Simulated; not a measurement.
Isoelectronic series with 53 electrons, each ion in its NIST ground configuration. Method: Dirac Kohn-Sham, PBE, spin-unpolarised, spherical densities, point nucleus; open shells are shared between the two j in proportion to 2j + 1; computed with a radial shooting solver on a logarithmic mesh with Libxc functionals. Total energies (hartree) and mean radii <r> (bohr) (* marks an orbital that is empty in some or all of the ions):

| ion | configuration | E (hartree) | 5p3/2* | 5p1/2* | 5s1/2* | 4f7/2 | 4f5/2 | 4d5/2 |
|---|---|---|---|---|---|---|---|---|
| Lu18+ | [Kr] 4d10 4f7 | -14461.7545 | 1.012 | 0.9692 | 0.9344 | 0.5368 | 0.5327 | 0.5194 |
| Hf19+ | [Kr] 4d10 4f7 | -14960.6272 | 0.9809 | 0.9386 | 0.9067 | 0.5181 | 0.5142 | 0.5063 |
| Ta20+ | [Kr] 4d10 4f7 | -15469.5670 | 0.9518 | 0.9098 | 0.8807 | 0.5010 | 0.4970 | 0.4939 |
| W21+ | [Kr] 4d10 4f7 | -15988.6762 | 0.9244 | 0.8828 | 0.8561 | 0.4851 | 0.4812 | 0.4821 |
| Re22+ | [Kr] 4d10 4f7 | -16518.0615 | 0.8987 | 0.8574 | 0.8328 | 0.4704 | 0.4665 | 0.4708 |
| Os23+ | [Kr] 4d10 4f7 | -17057.8345 | 0.8745 | 0.8333 | 0.8108 | 0.4566 | 0.4528 | 0.4600 |
| Ir24+ | [Kr] 4d10 4f7 | -17608.1117 | 0.8516 | 0.8106 | 0.7898 | 0.4438 | 0.4400 | 0.4497 |
| Pt25+ | [Kr] 4d10 4f7 | -18169.0145 | 0.8299 | 0.7890 | 0.7699 | 0.4317 | 0.4279 | 0.4399 |
| Au26+ | [Kr] 4d10 4f7 | -18740.6698 | 0.8093 | 0.7685 | 0.7509 | 0.4204 | 0.4166 | 0.4305 |
| Hg27+ | [Kr] 4d10 4f7 | -19323.2104 | 0.7898 | 0.7491 | 0.7327 | 0.4097 | 0.4060 | 0.4215 |
| Tl28+ | [Kr] 4d10 4f7 | -19916.7747 | 0.7712 | 0.7305 | 0.7154 | 0.3996 | 0.3959 | 0.4129 |
| Pb29+ | [Kr] 4d10 4f7 | -20521.5075 | 0.7535 | 0.7128 | 0.6988 | 0.3901 | 0.3863 | 0.4046 |
| Bi30+ | [Kr] 4d10 4f7 | -21137.5602 | 0.7367 | 0.6959 | 0.6830 | 0.3810 | 0.3773 | 0.3966 |
| Po31+ | [Kr] 4d10 4f7 | -21765.0914 | 0.7205 | 0.6797 | 0.6677 | 0.3724 | 0.3687 | 0.3890 |
| At32+ | [Kr] 4d10 4f7 | -22404.2670 | 0.7051 | 0.6642 | 0.6531 | 0.3642 | 0.3605 | 0.3816 |
| Rn33+ | [Kr] 4d10 4f7 | -23055.2607 | 0.6904 | 0.6493 | 0.6391 | 0.3564 | 0.3526 | 0.3745 |
| Fr34+ | [Kr] 4d10 4f7 | -23718.2548 | 0.6762 | 0.6350 | 0.6256 | 0.3490 | 0.3452 | 0.3677 |
| Ra35+ | [Kr] 4d10 4f7 | -24393.4406 | 0.6627 | 0.6213 | 0.6125 | 0.3419 | 0.3381 | 0.3611 |
| Ac36+ | [Kr] 4d10 4f7 | -25081.0188 | 0.6496 | 0.6080 | 0.6000 | 0.3350 | 0.3312 | 0.3548 |
| Th37+ | [Kr] 4d10 4f7 | -25781.2004 | 0.6371 | 0.5953 | 0.5879 | 0.3285 | 0.3247 | 0.3486 |
| Pa38+ | [Kr] 4d10 4f7 | -26494.2075 | 0.6250 | 0.5830 | 0.5762 | 0.3223 | 0.3184 | 0.3427 |
| U39+ | [Kr] 4d10 4f7 | -27220.2738 | 0.6134 | 0.5712 | 0.5649 | 0.3162 | 0.3124 | 0.3370 |

Timing: 22 timed runs behind this took 0.1 to 0.11 s of wall time each (median 0.11 s), on one thread (processor not recorded).
